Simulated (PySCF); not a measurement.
Match the calculated data to a structure.

All candidates are C6H9FOSi.

| technique | computed result |
| --- | --- |
| UV, first state | lowest singlet excitation: 3.94 eV (315 nm, f = 0.043) [TDDFT B3LYP/def2-SVPD] |
| Polarisability | 98.6 au [B3LYP/def2-SVPD] |
| 13C NMR | chemical shifts (computed TMS as zero) by class: 183.2 (1 C), 158.9 (1 C), 128.2 (1 C), 119.8 (1 C), 55.7 (1 C), 20.0 (1 C) ppm [GIAO HF/pcSseg-1] |
| Rotational structure | rotational constants A, B, C: 2.293, 0.887, 0.698 GHz [PBE0-D3(BJ)/def2-SVP] |
| Dipole | 0.53 D [B3LYP/def2-SVPD] |
| Triplet | lowest triplet excitation (Tamm–Dancoff): 2.45 eV [TDA B3LYP/def2-SVPD] |

Gas-phase values; electronic properties from PySCF, density fitting. Levels stand in brackets. Isolated species at its PBE0-D3(BJ)/def2-SVP geometry (one conformer only). Each NMR value is the plain mean over a class of atoms that symmetry, rotation or inversion makes alike.

Problem. Which candidate is it?
A. `CC#C[Si@@H]1OCC[C@H]1F`
B. `C=C[Si@@H](C#CCF)OC`
C. `CCO[Si@H]1C=CC=C1F`
D. `C[SiH](C)c1occc1F`
E. `CC#C[Si@@H]1OCC[C@@H]1F`

Solution. C. It is `CCO[Si@H]1C=CC=C1F`. Numbering: `[CH3:1][CH2:2][O:3][Si@H:4]1[CH:5]=[CH:6][CH:7]=[C:8]1[F:9]`. Its formula, C6H9FOSi, gives 3 degrees of unsaturation: 1 ring and 2 π bonds in the structure found. 6 carbons fall into 6 classes; from least to most shielded: vinylic C–F carbon [C8] (183.2 ppm), alkene CH carbon [C6] (158.9 ppm), alkene CH carbon [C7] (128.2 ppm), alkene CH carbon [C5] (119.8 ppm), chain sp3 carbon bound to oxygen [C2] (55.7 ppm), methyl carbon [C1] (20.0 ppm). S1 is mainly HOMO→LUMO (weight 0.98); the largest Löwdin shares of the orbital it empties are 0.25 on an alkene CH carbon, 0.21 on the vinylic C–F carbon, 0.20 on an alkene CH carbon and 0.16 on an alkene CH carbon, of the orbital it fills 0.20 on an alkene CH carbon, 0.19 on the vinylic C–F carbon, 0.17 on an alkene CH carbon and 0.15 on an alkene CH carbon. The optimised geometry has point group C1 and is an asymmetric top.

The others, at the same levels:
- `CC#C[Si@@H]1OCC[C@@H]1F` fails: its computed 13C shifts are 117.6 (1 C), 81.7 (1 C), 76.1 (1 C), 59.5 (1 C), 34.4 (1 C), 4.4 (1 C) ppm, lowest singlet excitation is 5.57 eV (222 nm, f = 0.005) (against 3.94 eV) and lowest triplet excitation (Tamm–Dancoff) is 4.77 eV (against 2.45 eV).
- `CC#C[Si@@H]1OCC[C@H]1F` fails: its computed 13C shifts are 117.8 (1 C), 82.8 (1 C), 78.2 (1 C), 59.5 (1 C), 33.2 (1 C), 4.3 (1 C) ppm, lowest singlet excitation is 5.63 eV (220 nm, f = 0.003) (against 3.94 eV) and lowest triplet excitation (Tamm–Dancoff) is 4.80 eV (against 2.45 eV).
- `C=C[Si@@H](C#CCF)OC` fails: its computed 13C shifts are 146.7 (1 C), 140.4 (1 C), 107.8 (1 C), 97.2 (1 C), 62.4 (1 C), 47.5 (1 C) ppm, lowest singlet excitation is 5.31 eV (234 nm, f = 0.001) (against 3.94 eV) and lowest triplet excitation (Tamm–Dancoff) is 4.26 eV (against 2.45 eV).
- `C[SiH](C)c1occc1F` fails: it has 5 carbon classes against 6; its computed 13C shifts are 171.7 (1 C), 156.5 (1 C), 144.0 (1 C), 106.6 (1 C), -3.2 (2 C) ppm, lowest singlet excitation is 5.69 eV (218 nm, f = 0.309) (against 3.94 eV) and lowest triplet excitation (Tamm–Dancoff) is 3.84 eV (against 2.45 eV).

Each candidate is one conformer, not necessarily the lowest. The conformers computed, where there is a choice (atom-mapped SMILES and torsion angles):
- `[CH3:1][CH2:2][O:3][Si@H:4]1[CH:5]=[CH:6][CH:7]=[C:8]1[F:9]`: C1–C2–O3–Si4 -175°, C2–O3–Si4–C5 -175°
- `[CH2:1]=[CH:2][Si@@H:3]([C:4]#[C:5][CH2:6][F:7])[O:8][CH3:9]`: C1–C2–Si3–C4 119°, C2–Si3–O8–C9 -173°
- `[CH3:1][SiH:2]([CH3:3])[c:4]1[o:5][cH:6][cH:7][c:8]1[F:9]`: C1–Si2–C4–O5 60°

The conformers of `CC#C[Si@@H]1OCC[C@@H]1F` and `CC#C[Si@@H]1OCC[C@H]1F` aren't listed.

Wall-clock times with 18 atoms in the input: HF/pcSseg-1 NMR shielding (5 runs), 17 to 36 s each; PBE0-D3(BJ)/def2-SVP geometry optimisation, 2 min; TDDFT B3LYP/def2-SVPD (5 runs), 3.9 to 13 min each. They ran on one thread of various AMD EPYC and Arm Neoverse processors. The times give a sense of scale, and aren't a controlled comparison. The hosts were shared, so the times are rough.
